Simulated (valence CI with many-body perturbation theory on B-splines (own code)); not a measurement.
**Valence orbitals of Fm⁸⁷⁺**

Level of theory: configuration interaction combined with many-body perturbation theory (CI+MBPT): three valence electrons over a frozen Dirac-Fock core [Ne], radial functions for each j: 11 s, 11 p, 9 d, 7 f, 5 g, 2 h, 1 i, with the one-electron correlation potential Σ1 (screened to all orders), the two-electron term Σ2, the three-electron term Σ3, Breit, model QED; selected single and double excitations, second order for the rest (own B-spline code, finite nucleus).

The last digits are not significant, and no measured levels were compared; by estimate large intervals hold to a few tenths of a per cent, small ones and those within an open d or f shell to about a per cent.

These are the spectroscopic orbitals of the CI (the correlating ones are not listed), shaped by the core and the other valence electrons. h is the expectation value of the core's Dirac-Fock operator, without the valence repulsion; Σ1 is computed up to l = 3 at one energy for each symmetry, that of its lowest orbital but kept below the first core excitation, so for empty shells it is not the orbital's own correlation shift; Breit and QED include the response of the core.

```csv
Orbital,h (hartree),Σ1 (cm⁻¹),Breit (cm⁻¹),QED (cm⁻¹),⟨r⟩ (bohr)
3s1/2,-554.14,-9155,154231,136994,0.1212
4s1/2,-297.58,-3084,58571,54489,0.2274
5s1/2,-184.86,-1417,27573,26576,0.3683
6s1/2,-125.75,-773,15313,14901,0.5430
3p1/2,-544.41,-12458,260472,27020,0.1123
4p1/2,-293.61,-4170,99093,10626,0.2199
5p1/2,-182.89,-1931,46408,5217,0.3616
6p1/2,-124.64,-1057,25841,2935,0.5373
3p3/2,-483,-8446,112079,29232,0.1287
4p3/2,-268.54,-3090,44714,12002,0.2419
5p3/2,-170.35,-1486,26175,6038,0.3894
6p3/2,-117.5,-832,14877,3454,0.5707
3d3/2,-472.79,-11388,104729,-1300,0.1088
4d3/2,-264.65,-3366,39383,-19.6,0.2233
5d3/2,-168.45,-1526,18990,93.2,0.3718
3d5/2,-460.22,-8608,49413,4599,0.1135
4d5/2,-259.23,-2511,17910,2350,0.2291
5d5/2,-165.66,-1142,9002,1284,0.3790
4f5/2,-257.33,-2628,4002,-762,0.1977
5f5/2,-164.71,-1289,2764,-384,0.3482
4f7/2,-254.97,-2334,1427,530,0.2007
5f7/2,-163.49,-1133,969,279,0.3517
5g7/2,-163.35,,96.7,-216,0.3076
5g9/2,-162.64,,27.4,167,0.3098
```

Among the shells of the start configuration 3s2 3p1, Σ1 is largest in size for 3p1/2, where it is 0.010 % of h.

Lowest root of each symmetry, sizes in configuration state functions:

```json
{"J": "1/2", "Parity": "even", "Roots": "9", "Reference": "68", "Variational": "7153", "Second order": "2832", "Change by selected CI (cm⁻¹)": "-11596", "Change by second order (cm⁻¹)": "0"}
{"J": "3/2", "Parity": "even", "Roots": "13", "Reference": "103", "Variational": "12147", "Second order": "1814", "Change by selected CI (cm⁻¹)": "-7783", "Change by second order (cm⁻¹)": "0"}
{"J": "5/2", "Parity": "even", "Roots": "12", "Reference": "101", "Variational": "13881", "Second order": "7356", "Change by selected CI (cm⁻¹)": "-8952", "Change by second order (cm⁻¹)": "-1"}
{"J": "7/2", "Parity": "even", "Roots": "6", "Reference": "68", "Variational": "12024", "Second order": "14020", "Change by selected CI (cm⁻¹)": "-9237", "Change by second order (cm⁻¹)": "-2"}
{"J": "9/2", "Parity": "even", "Roots": "3", "Reference": "41", "Variational": "8744", "Second order": "10245", "Change by selected CI (cm⁻¹)": "-8393", "Change by second order (cm⁻¹)": "-3"}
{"J": "1/2", "Parity": "odd", "Roots": "8", "Reference": "59", "Variational": "6812", "Second order": "3060", "Change by selected CI (cm⁻¹)": "-11563", "Change by second order (cm⁻¹)": "0"}
{"J": "3/2", "Parity": "odd", "Roots": "12", "Reference": "93", "Variational": "11659", "Second order": "2328", "Change by selected CI (cm⁻¹)": "-9765", "Change by second order (cm⁻¹)": "0"}
{"J": "5/2", "Parity": "odd", "Roots": "10", "Reference": "88", "Variational": "13080", "Second order": "8145", "Change by selected CI (cm⁻¹)": "-10271", "Change by second order (cm⁻¹)": "-1"}
{"J": "7/2", "Parity": "odd", "Roots": "5", "Reference": "64", "Variational": "11383", "Second order": "10239", "Change by selected CI (cm⁻¹)": "-10528", "Change by second order (cm⁻¹)": "-2"}
{"J": "9/2", "Parity": "odd", "Roots": "2", "Reference": "33", "Variational": "8049", "Second order": "5888", "Change by selected CI (cm⁻¹)": "-6138", "Change by second order (cm⁻¹)": "-4"}
```

Cost: the run behind this took 96 s on one thread of Arm Neoverse V1. The host was shared with other jobs, which can slow a run.
